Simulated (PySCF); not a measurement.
Constitutional and geometric isomers with formula CH6B2O. Isolated molecules, 0 K electronic values unless said otherwise. One relaxed conformer stands for each flexible species; it need not be the lowest. Strings in code marks are SMILES.

The T1 excitation (TDA) from two functionals at the same geometries (B3LYP-D3(BJ)/def2-TZVP), both in PySCF: PBE-D3(BJ)/def2-TZVP and B3LYP-D3(BJ)/def2-TZVP. B3LYP has the VWN-RPA correlation part, as in Gaussian. Excitations are Tamm–Dancoff values on a coarser integration grid. The basis has no diffuse functions, so Rydberg states are missing or too high.

```
species                                            PBE-D3(BJ)/def2-TZVP (eV)  B3LYP-D3(BJ)/def2-TZVP (eV)
-------------------------------------------------  -------------------------  ---------------------------
`C(BO)B`                                                                4.50                         5.01
`CBBO` (C–B–B–O torsion -95°, B–B–O–H torsion 0°)                       3.26                         3.68
`BBOC`                                                                  3.01                         3.47
`BC(B)O`                                                                3.53                         4.38
`BCOB`                                                                  4.28                         4.97
`CB(O)B`                                                                3.29                         3.70
```

Over these rows, drawn at random from the members with no instability flagged (it was tested for open shells, ions and some series alone), PBE minus B3LYP-D3(BJ): mean -0.55 eV, from -0.85 eV to -0.41 eV.
